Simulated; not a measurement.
Task: All-electron atom: Sg7+ in [Rn] 5f(5/2: 5, 7/2: 8). Calculated with a radial shooting solver on a logarithmic mesh with Libxc functionals: Dirac Kohn-Sham, PBE, spin-unpolarised, spherical densities, finite nucleus; Fermi nuclear charge, rms radius 5.97 fm (estimated from 0.836 A^(1/3) + 0.57 fm). Some entries of the table are withheld. Estimate them.

| orbital | occ. | eigenvalue (eV) | r(max) (bohr) |
|---|---|---|---|
| 1s1/2 | 2 | -165210.2 | 0.006081 |
| 2s1/2 | 2 | -32765.80 | 0.03845 |
| 2p1/2 | 2 | -31834.89 | 0.02596 |
| 2p3/2 | 4 | -23864.29 | 0.03693 |
| 3s1/2 | 2 | -8702.709 | 0.1098 |
| 3p1/2 | 2 | -8257.285 | 0.1004 |
| 3p3/2 | 4 | -6354.621 | 0.1218 |
| 3d3/2 | 4 | -5656.428 | 0.09254 |
| 3d5/2 | 6 | -5309.567 | 0.09793 |
| 4s1/2 | 2 | -2467.774 | (1) |
| 4p1/2 | 2 | (2) | 0.2377 |
| 4p3/2 | 4 | (3) | 0.2774 |
| 4d3/2 | 4 | -1391.051 | 0.2635 |
| 4d5/2 | 6 | -1300.720 | 0.2741 |
| 4f5/2 | 6 | -861.4282 | 0.2262 |
| 4f7/2 | 8 | -835.5020 | 0.2307 |
| 5s1/2 | 2 | -668.2506 | 0.4888 |
| 5p1/2 | 2 | -576.3781 | 0.4956 |
| 5p3/2 | 4 | -431.6144 | 0.5722 |
| 5d3/2 | 4 | -297.3239 | 0.5977 |
| 5d5/2 | 6 | -276.1743 | 0.6204 |
| 6s1/2 | 2 | -178.6202 | 0.9925 |
| 6p1/2 | 2 | -147.6737 | 1.052 |
| 5f5/2 | 5 | -122.3123 | 0.6926 |
| 6p3/2 | 4 | -119.1942 | 1.237 |
| 5f7/2 | 8 | -118.4003 | 0.7064 |

Result: 
(1) 4s1/2 r(max) (bohr): 0.2431
(2) 4p1/2 eigenvalue (eV): -2254.621
(3) 4p3/2 eigenvalue (eV): -1724.761

The calculation behind this took 0.4 s on one thread (processor not recorded).
